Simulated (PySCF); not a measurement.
# A survey of ¹⁷O NMR shifts

Theoretical values (PySCF): GIAO PBE0/pcSseg-1 shieldings, GFN2-xTB structure. Rapidly exchanging positions averaged, single conformer, non-relativistic Hamiltonian, gas phase.

Shieldings were converted by a linear fit to measured shifts: ¹⁷O (scatter 10.7 ppm rms, 12.2 ppm with the 3 outliers that the fit left out vs liquid water, solution or neat liquid). Occasional misses reach two or three times the rms, and more in compound classes unlike the fitted ones.

**Question.** Give the ¹⁷O shifts of `C=C/C=C\CO`, `COC(=O)c1[nH]ccp1`.

**Answer.** 
| compound | environment | δ (ppm) |
| --- | --- | --- |
| C=C/C=C\CO | alcohol oxygen | -9.6 |
| [CH3:1][O:2][C:3](=[O:4])[c:5]1[nH:6][cH:7][cH:8][p:9]1 | O4: ester carbonyl oxygen | 309.2 |
| [CH3:1][O:2][C:3](=[O:4])[c:5]1[nH:6][cH:7][cH:8][p:9]1 | O2: ester alkoxy oxygen | 119.2 |

**Question.** Order these by ¹⁷O shift, lowest first.
A. OCCC1=CC1
B. C=CP(c1ccco1)C(F)(F)F
C. O=[P@@H]1CCC[C@H]1C(F)(F)F

**Answer.** A (-4.1 ppm, alcohol oxygen), C (53.2 ppm, P=O oxygen), B (249.5 ppm, aromatic ring oxygen).

Timing: 5 timed runs behind this (PBE0/pcSseg-1 NMR shielding; inputs of 14 to 18 atoms) took 12 s to 2.1 min of wall time each (median 28 s), on one thread of Arm Neoverse V1 or Arm Neoverse V2 (where recorded). Some hosts were shared with other jobs.
